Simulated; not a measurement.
Neutral potassium, 19 electrons, occupied as [Ar] 4s1 (the NIST ground configuration).

All-electron calculation, Dirac Kohn-Sham, BLYP, spin-unpolarised, spherical densities, point nucleus. Program: a radial shooting solver on a logarithmic mesh with Libxc functionals.

Energy parts (hartree):
part                       energy
total                  -602.31341
kinetic                 606.53263
electron-nucleus      -1433.84334
Hartree                 258.59056
exchange-correlation    -33.59326

Orbitals (lengths in bohr, moments of r in powers of bohr; <r^-3> diverges for s and p1/2):
\begin{tabular}{lrrrr}
orbital & occ. & eigenvalue (hartree) & <r^-3> & <r^2> \\ \hline
1s1/2 & 2 & -129.4839 & - & 0.008836 \\
2s1/2 & 2 & -12.97959 & - & 0.1784 \\
2p1/2 & 2 & -10.36490 & - & 0.1511 \\
2p3/2 & 4 & -10.25844 & 153.0 & 0.1532 \\
3s1/2 & 2 & -1.28815 & - & 1.866 \\
3p1/2 & 2 & -0.68906 & - & 2.445 \\
3p3/2 & 4 & -0.67916 & 14.32 & 2.477 \\
4s1/2 & 1 & -0.08250 & - & 28.20 \\
\end{tabular}

The highest occupied level is 4s1/2 at -2.245 eV. Summed over all electrons, <r^2> = 48.01 bohr^2, which gives a Langevin (diamagnetic) susceptibility term of -38 x 10^-6 cm^3/mol.

Cost: the calculation behind this took 0.1 s of wall time on one thread (processor not recorded).
